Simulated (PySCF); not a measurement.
Al(All)(H)2 (C3H7Al), SMILES C=C[CH2][AlH2]. Atoms are numbered in the order given.

```xyz
11

Al     0.6752     0.4355     0.9029
C     -0.1974    -1.2678     0.2449
C     -0.8991    -0.2564    -0.5513
C     -0.3181     0.5720    -1.4711
H     -0.8334    -1.8901     0.8813
H      0.5687    -1.8441    -0.2915
H     -1.9099     0.0121    -0.2156
H      0.6685     0.3579    -1.8946
H     -0.8739     1.4071    -1.9024
H     -0.0677     1.3600     1.9475
H      2.1578     0.6489     0.4024
```

The structure is a stationary point at B3LYP-D3(BJ)/def2-SVP. The structure was generated by enumeration; whether it is a known compound was not checked. Other conformers were not sampled.

Level of theory: PBE/def2-TZVP (PySCF).

ESP charges are fitted to the potential on shells at 1.4 to 2.0 van der Waals radii. Atomic charges (e):

| atom | ESP fit | Mulliken | IAO | Löwdin | meta-Löwdin |
|---|---|---|---|---|---|
| Al1 | 0.57 | 0.25 | 0.62 | 0.18 | 0.42 |
| C2 | -0.62 | -0.36 | -0.58 | -0.32 | -0.47 |
| C3 | 0.22 | -0.06 | -0.13 | -0.20 | -0.08 |
| C4 | -0.65 | -0.29 | -0.37 | -0.20 | -0.30 |
| H5 | 0.17 | 0.12 | 0.16 | 0.14 | 0.13 |
| H6 | 0.19 | 0.12 | 0.17 | 0.16 | 0.14 |
| H7 | 0.09 | 0.12 | 0.17 | 0.16 | 0.14 |
| H8 | 0.24 | 0.14 | 0.16 | 0.14 | 0.14 |
| H9 | 0.22 | 0.13 | 0.16 | 0.13 | 0.13 |
| H10 | -0.23 | -0.10 | -0.19 | -0.10 | -0.13 |
| H11 | -0.22 | -0.08 | -0.18 | -0.09 | -0.12 |
